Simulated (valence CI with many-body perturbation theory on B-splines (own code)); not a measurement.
E1 line list for Og CIV

Calculated by relativistic CI+MBPT: five valence electrons over a frozen Dirac-Fock core [Ne], a basis of 9 s, 9 p, 8 d, 6 f, 3 g, 1 h functions for each j, with the one-electron correlation potential Σ1 (screened to all orders), the two-electron term Σ2, the three-electron term Σ3, Breit, model QED; selected single and double excitations, second order for the rest (own B-spline code, finite nucleus).

The last digits are not significant, and no measured levels were compared; by estimate large intervals hold to a few tenths of a per cent, small ones and those within an open d or f shell to about a per cent. Among the levels kept, up to 630 cm⁻¹ of a level comes from second order outside the variational space, and about a tenth of that is noise between levels of different J, which matters for small intervals. The start configuration was taken from a lighter ion of the sequence.

Lines 51 to 100 of 223 in falling wavelength, among levels below 427.76 Ry, chosen from the strongest by gf and those to the six lowest levels. Wavelengths and rates use the calculated energies. Electric multipoles are in the length gauge, E1 and E2 with the static RPA response of the core. Weak lines are less certain than strong ones. Lines between different terms over intervals too small for the method are left out, as are lines whose strength nearly cancels. The highest levels of a list are the least certain.

Levels are named by their leading jj configuration (3d3/2^4 stands for four electrons in 3d with j = 3/2), which in mixed levels can hold well under half, so a name can repeat and another be missing. Letters in brackets count levels of one name in rising energy.

```
λ vac (Å)                               Upper                               Lower   A (s⁻¹)  S (a.u.) with core polarisation  S without
    32.22  (3s 3p1/2^2 3p3/2 3d3/2) J=3/2 [b]  (3s^2 3p1/2 3p3/2 3d3/2) J=3/2 [a]  2.96e+10                         1.96e-03   1.98e-03
    32.20  (3s 3p1/2^2 3p3/2 3d3/2) J=5/2 [b]      (3s^2 3p1/2 3p3/2 3d3/2) J=7/2  1.05e+11                         1.04e-02   1.05e-02
    32.16          (3s 3p1/2^2 3p3/2^2) J=3/2          (3s^2 3p1/2 3p3/2^2) J=3/2  4.35e+10                         2.85e-03   2.88e-03
    31.90  (3s 3p1/2^2 3p3/2 3d5/2) J=7/2 [b]      (3s^2 3p1/2 3p3/2 3d5/2) J=9/2  8.68e+10                         1.11e-02   1.13e-02
    31.67  (3s^2 3p1/2 3d3/2 3d5/2) J=7/2 [a]  (3s^2 3p1/2 3p3/2 3d5/2) J=5/2 [b]  5.90e+09                         7.40e-04   7.47e-04
    31.65  (3s^2 3p1/2 3d3/2 3d5/2) J=5/2 [a]  (3s^2 3p1/2 3p3/2 3d5/2) J=7/2 [b]  4.14e+10                         3.89e-03   3.93e-03
    31.45  (3s 3p1/2^2 3p3/2 3d3/2) J=3/2 [b]  (3s^2 3p1/2 3p3/2 3d3/2) J=5/2 [a]  5.67e+10                         3.48e-03   3.52e-03
    31.45  (3s 3p1/2^2 3p3/2 3d3/2) J=5/2 [b]  (3s^2 3p1/2 3p3/2 3d3/2) J=3/2 [a]  1.61e+10                         1.48e-03   1.49e-03
    31.41          (3s 3p1/2^2 3p3/2^2) J=1/2          (3s^2 3p1/2 3p3/2^2) J=3/2  6.56e+08                         2.01e-05   2.02e-05
    31.33          (3s 3p1/2^2 3d3/2^2) J=5/2  (3s 3p1/2^2 3p3/2 3d3/2) J=5/2 [b]  1.90e+10                         1.73e-03   1.75e-03
    31.32  (3s^2 3p1/2 3p3/2 3d3/2) J=5/2 [a]          (3s^2 3p1/2 3p3/2^2) J=5/2  2.65e+10                         2.41e-03   2.44e-03
    30.61      (3s^2 3p1/2 3d3/2 3d5/2) J=9/2  (3s^2 3p1/2 3p3/2 3d5/2) J=7/2 [b]  7.72e+09                         1.09e-03   1.10e-03
    30.60  (3s^2 3p1/2 3p3/2 3d3/2) J=3/2 [a]          (3s^2 3p1/2 3p3/2^2) J=5/2  5.80e+10                         3.28e-03   3.31e-03
    30.60          (3s 3p1/2^2 3d3/2^2) J=5/2  (3s 3p1/2^2 3p3/2 3d3/2) J=3/2 [b]  5.20e+10                         4.41e-03   4.45e-03
    30.56  (3s 3p1/2^2 3p3/2 3d5/2) J=3/2 [b]  (3s^2 3p1/2 3p3/2 3d5/2) J=5/2 [a]  2.26e+10                         1.27e-03   1.29e-03
    30.45  (3s 3p1/2^2 3p3/2 3d5/2) J=7/2 [b]  (3s^2 3p1/2 3p3/2 3d5/2) J=7/2 [a]  4.27e+10                         4.76e-03   4.81e-03
    30.39  (3s 3p1/2^2 3p3/2 3d5/2) J=5/2 [b]  (3s^2 3p1/2 3p3/2 3d5/2) J=3/2 [a]  1.38e+10                         1.15e-03   1.16e-03
    30.37  (3s 3p1/2^2 3p3/2 3d3/2) J=1/2 [b]  (3s^2 3p1/2 3p3/2 3d3/2) J=3/2 [a]  1.28e+11                         3.53e-03   3.57e-03
    30.26  (3s^2 3p1/2 3d3/2 3d5/2) J=3/2 [a]  (3s^2 3p1/2 3p3/2 3d5/2) J=5/2 [b]  1.48e+10                         8.11e-04   8.18e-04
    30.16  (3s 3p1/2^2 3p3/2 3d3/2) J=3/2 [b]          (3s 3p1/2^2 3p3/2^2) J=1/2  1.56e+10                         8.48e-04   8.56e-04
    30.13  (3s^2 3p1/2 3p3/2 3d3/2) J=5/2 [a]          (3s^2 3p1/2 3p3/2^2) J=3/2  1.09e+09                         8.86e-05   8.97e-05
    29.92      (3s^2 3p1/2 3p3/2 3d3/2) J=7/2          (3s^2 3p1/2 3p3/2^2) J=5/2  9.20e+09                         9.73e-04   9.82e-04
    29.81  (3s^2 3p1/2 3d3/2 3d5/2) J=7/2 [a]  (3s^2 3p1/2 3p3/2 3d5/2) J=5/2 [a]  9.12e+09                         9.53e-04   9.61e-04
    29.76  (3s 3p1/2^2 3p3/2 3d3/2) J=5/2 [a]          (3s 3p1/2^2 3p3/2^2) J=5/2  1.26e+10                         9.87e-04   9.95e-04
    29.57  (3s 3p1/2^2 3p3/2 3d3/2) J=3/2 [a]          (3s 3p1/2^2 3p3/2^2) J=5/2  4.54e+10                         2.32e-03   2.34e-03
    29.51  (3s 3p1/2^2 3p3/2 3d3/2) J=3/2 [b]          (3s 3p1/2^2 3p3/2^2) J=3/2  3.68e+10                         1.87e-03   1.89e-03
    29.46  (3s^2 3p1/2 3p3/2 3d3/2) J=3/2 [a]          (3s^2 3p1/2 3p3/2^2) J=3/2  1.94e+09                         9.80e-05   9.83e-05
    29.40  (3s^2 3p1/2 3p3/2 3d3/2) J=1/2 [a]          (3s^2 3p1/2 3p3/2^2) J=3/2  1.66e+10                         4.18e-04   4.21e-04
    29.26          (3s 3p1/2^2 3d3/2^2) J=1/2  (3s 3p1/2^2 3p3/2 3d3/2) J=1/2 [b]  6.95e+10                         1.72e-03   1.74e-03
    29.17          (3s^2 3p1/2^2 3d3/2) J=3/2          (3s^2 3p1/2^2 3p3/2) J=3/2  3.73e+10                         1.83e-03   1.84e-03
    28.92          (3s^2 3p1/2 3d3/2^2) J=1/2  (3s^2 3p1/2 3p3/2 3d3/2) J=1/2 [b]  4.25e+10                         1.02e-03   1.03e-03
    28.59          (3s 3p1/2^2 3d3/2^2) J=3/2  (3s 3p1/2^2 3p3/2 3d3/2) J=3/2 [a]  3.96e+10                         1.83e-03   1.84e-03
    28.44          (3s 3p1/2^2 3d3/2^2) J=5/2      (3s 3p1/2^2 3p3/2 3d3/2) J=7/2  2.64e+10                         1.80e-03   1.81e-03
    28.38      (3s 3p1/2^2 3p3/2 3d3/2) J=7/2          (3s 3p1/2^2 3p3/2^2) J=5/2  1.96e+10                         1.77e-03   1.78e-03
    27.73          (3s 3p1/2^2 3d3/2^2) J=1/2  (3s 3p1/2^2 3p3/2 3d3/2) J=3/2 [b]  3.96e+10                         8.33e-04   8.40e-04
    27.48      (3s^2 3p1/2 3d3/2 3d5/2) J=9/2      (3s^2 3p1/2 3p3/2 3d5/2) J=9/2  3.86e+10                         3.96e-03   3.99e-03
    27.26          (3s^2 3p1/2 3d3/2^2) J=5/2  (3s^2 3p1/2 3p3/2 3d3/2) J=5/2 [a]  2.58e+10                         1.55e-03   1.56e-03
    27.18          (3s 3p1/2^2 3d3/2^2) J=5/2  (3s 3p1/2^2 3p3/2 3d3/2) J=5/2 [a]  2.62e+10                         1.56e-03   1.57e-03
    26.55          (3s^2 3p1/2 3d3/2^2) J=3/2  (3s^2 3p1/2 3p3/2 3d3/2) J=5/2 [b]  2.75e+10                         1.02e-03   1.03e-03
    26.04  (3s^2 3p1/2 3p3/2 3d3/2) J=1/2 [b]          (3s^2 3p1/2 3p3/2^2) J=1/2  1.97e+09                         3.44e-05   3.52e-05
    25.80  (3s^2 3p1/2 3p3/2 3d3/2) J=3/2 [b]          (3s^2 3p1/2 3p3/2^2) J=1/2  6.17e+09                         2.09e-04   2.11e-04
    25.70  (3s^2 3p1/2 3p3/2 3d3/2) J=5/2 [b]          (3s^2 3p1/2 3p3/2^2) J=5/2  7.28e+09                         3.66e-04   3.70e-04
    25.03          (3s 3p1/2^2 3d3/2^2) J=1/2  (3s 3p1/2^2 3p3/2 3d3/2) J=3/2 [a]  4.26e+10                         6.59e-04   6.65e-04
    24.89  (3s^2 3p1/2 3p3/2 3d3/2) J=5/2 [b]          (3s^2 3p1/2 3p3/2^2) J=3/2  5.90e+09                         2.69e-04   2.71e-04
    24.25  (3s^2 3p1/2 3p3/2 3d3/2) J=3/2 [b]          (3s^2 3p1/2 3p3/2^2) J=5/2  4.34e+09                         1.22e-04   1.25e-04
    23.73  (3s^2 3p1/2 3p3/2 3d3/2) J=1/2 [b]          (3s^2 3p1/2 3p3/2^2) J=3/2  2.90e+10                         3.83e-04   3.86e-04
    23.52  (3s^2 3p1/2 3p3/2 3d3/2) J=3/2 [b]          (3s^2 3p1/2 3p3/2^2) J=3/2  1.11e+08                         2.86e-06   3.00e-06
    22.41  (3s^2 3p1/2 3d3/2 3d5/2) J=7/2 [b]  (3s^2 3p1/2 3p3/2 3d5/2) J=7/2 [a]  1.28e+10                         5.68e-04   5.71e-04
    12.78  (3s 3p1/2^2 3p3/2 3d5/2) J=3/2 [a]  (3s^2 3p1/2 3p3/2 3d3/2) J=3/2 [b]  2.44e+11                         1.00e-03   1.01e-03
    12.72  (3s 3p1/2^2 3p3/2 3d5/2) J=3/2 [a]  (3s^2 3p1/2 3p3/2 3d3/2) J=1/2 [b]  1.26e+11                         5.10e-04   5.14e-04
```

Timing: the run behind this took 2.7 min of wall time on one thread of Intel Xeon Platinum 8488C (Sapphire Rapids). The host was shared with other jobs, which can slow a run.
